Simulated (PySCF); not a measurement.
C2H3BF2O2, SMILES CC(=O)OB(F)F. Atoms are numbered in the order given.

```xyz
10

B      0.7202     0.2339     0.9612
F      0.3205    -0.7820     1.6986
F      1.5415     1.1251     1.4854
O      0.3847     0.3742    -0.3608
C     -0.7496    -0.1638    -0.9257
C     -0.5994    -0.2957    -2.4143
O     -1.7124    -0.4403    -0.2755
H     -1.5300    -0.6810    -2.8468
H      0.2368    -0.9752    -2.6390
H     -0.3507     0.6850    -2.8463
```
Charge 0, spin multiplicity 1.

Coordinates come from a ωB97X-D3(BJ)/def2-SVP optimisation. Other conformers were not sampled.

Method: PySCF with HF/def2-TZVP.

ESP charges are fitted to the potential on shells at 1.4 to 2.0 van der Waals radii. Atomic charges (e):

```csv
atom,IAO,Mulliken,ESP fit,meta-Löwdin
B1,___,0.84,1.06,0.95
F2,___,-0.31,-0.36,-0.35
F3,___,-0.31,-0.36,-0.35
O4,-0.52,-0.42,-0.62,-0.49
C5,___,0.50,0.92,0.66
C6,-0.41,-0.32,-0.70,-0.32
O7,-0.49,-0.41,-0.57,-0.49
H8,0.16,0.15,0.20,0.13
H9,0.16,0.14,0.21,0.13
H10,0.16,0.14,0.22,0.13
```

Question: Fill in the missing entries. (An estimate is asked for; the answer gives what the named calculation found.)

Answer: 
- B1, IAO: 1.04
- F2, IAO: -0.38
- F3, IAO: -0.38
- C5, IAO: 0.67

Computed Mayer and Wiberg (Löwdin basis) orders of the bonds:
```tsv
bond	Mayer	Wiberg
B1–F2	1.12	2.05
B1–F3	1.12	2.04
B1–O4	1.11	1.72
O4–C5	0.98	1.43
C5–C6	1.00	1.24
C5–O7	2.01	2.71
C6–H8	0.98	0.90
C6–H9	0.96	0.89
C6–H10	0.96	0.89
```
